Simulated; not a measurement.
Reactions of CH5F2NSi, SMILES `FCN[SiH2]F`.

Gas-phase electronic energies from the program, PBE0-D4/def2-TZVP geometries. CCSD(T)/CBS adds triple-zeta CCSD(T) − MP2 to the extrapolated MP2 energy (def2 sets, frozen cores). This one scheme is used for every species. DFT in def2-TZVPP. B3LYP here is the variant with VWN-RPA as its local correlation; programs differ in this. Elements past krypton have def2 core potentials. For Te outer-core shells are correlated without core-valence functions, which leaves a few kJ/mol of doubt a bond. Each species was taken in one conformer, which may not be the lowest.

```json
{"reaction": "`FCN[SiH2]F` + `C1=CC1` → `FCC1=CC1` + `N[SiH2]F`", "CCSD(T)/CBS(def2) (kcal/mol)": "-5.2"}
{"reaction": "`FCN[SiH2]F` + H₂ → `F[SiH3]` + `NCF`", "CCSD(T)/CBS(def2) (kcal/mol)": "11.0"}
{"reaction": "`FCN[SiH2]F` + `BC[SiH3]` → `F[SiH2]BC[SiH3]` + `NCF`", "CCSD(T)/CBS(def2) (kcal/mol)": "?"}
{"reaction": "`FCN[SiH2]F` + H₂Te → `F[SiH2][TeH]` + `NCF`", "CCSD(T)/CBS(def2) (kcal/mol)": "?"}
{"reaction": "`FCN[SiH2]F` + `N[Si](O)(O)F` → `O[Si](O)(F)N[SiH2]F` + `NCF`", "CCSD(T)/CBS(def2) (kcal/mol)": "-3.5"}
{"reaction": "`FCN[SiH2]F` + `CC(=O)O` → `CC(=O)O[SiH2]F` + `NCF`", "CCSD(T)/CBS(def2) (kcal/mol)": "-8.3"}
{"reaction": "`FCN[SiH2]F` + `O[SiH2]F` → `F[SiH2]O[SiH2]F` + `NCF`", "CCSD(T)/CBS(def2) (kcal/mol)": "-15.4"}
{"reaction": "`FCN[SiH2]F` + H₂O → `OCF` + `N[SiH2]F`", "CCSD(T)/CBS(def2) (kcal/mol)": "2.4"}
```

(1) Fill in the missing values. (Estimate.)

Largest T1 diagnostic: 0.015, for `CC(=O)O`.

Answers

(1) The program gave: `FCN[SiH2]F` + `BC[SiH3]` → `F[SiH2]BC[SiH3]` + `NCF`: +20.1 kcal/mol; `FCN[SiH2]F` + H₂Te → `F[SiH2][TeH]` + `NCF`: +0.6 kcal/mol.

Wall times of runs on species here (2 to 13 atoms): PBE0-D4/def2-TZVPP single point (19 runs), 0.05 to 12 s each on 2 to 4 threads, plus one NVIDIA H100 GPU for one of the runs; PBE0-D4/def2-TZVP vibrational analysis (16 runs), 0.15 s to 4.9 min each on 2 to 4 threads. They ran on various AMD EPYC, Arm Neoverse and Intel Xeon processors (where recorded). Some hosts and some GPUs were shared with other jobs. The program was a development build.
